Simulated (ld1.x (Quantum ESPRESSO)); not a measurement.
# Pseudopotential generation for scandium (Sc): RRKJ, LDA (PZ), scalar-relativistic.

* Element: Sc (Z = 21)
* Generator: ld1.x (Quantum ESPRESSO) 7.5
* Type: norm-conserving RRKJ (Kleinman–Bylander form)
* Functional: LDA (PZ)
* Relativity: scalar-relativistic
* Frozen core: [Ar]
* Valence charge: 3
* Reference configuration: 3d1 4s1.75 4p0.25
* Partial waves: 4s (bound): rc 3.25 bohr; 4p (bound): rc 4.05 bohr; 3d (bound): rc 2.85 bohr; 4f channel at -0.05 Ry: rc 3.55 bohr
* Local potential: all-electron potential smoothed inside 2.45 bohr (lloc = -2)
* Core correction: a·sin(br)/r model core inside 2.50 bohr
* rho0: 0.01

All-electron outer shells of the reference configuration (LDA (PZ), scalar-relativistic, ld1.x):

```tsv
shell	level (eV)	outermost node (bohr)	outermost maximum (bohr)
3s	-55.04	0.42	0.92
3p	-33.89	0.39	0.97
4s	-4.49	1.33	3.06
3d	-3.72	–	1.10
4p	-1.68	1.49	4.03
```

Calculated quality:

* Cutoffs needed: 18 Ry and 21 Ry (the cutoffs (Ry, on a coarse ladder) from which the occupation-weighted sum of valence levels, in a spherical-Bessel basis at the reference potential, stays within 10 and 1 mRy of its value at 400 Ry)
* Ghost test: no extra level below or beside the all-electron valence levels (s, p, d, f tested) (spherical-Bessel basis up to 400 Ry, 20 bohr box)
* Largest excitation error: +664 meV (all-electron minus pseudo) for 3d0 4s2 4p0, out of 7 test configurations

Generation and tests took about 1.8 s on one core of a shared server CPU.
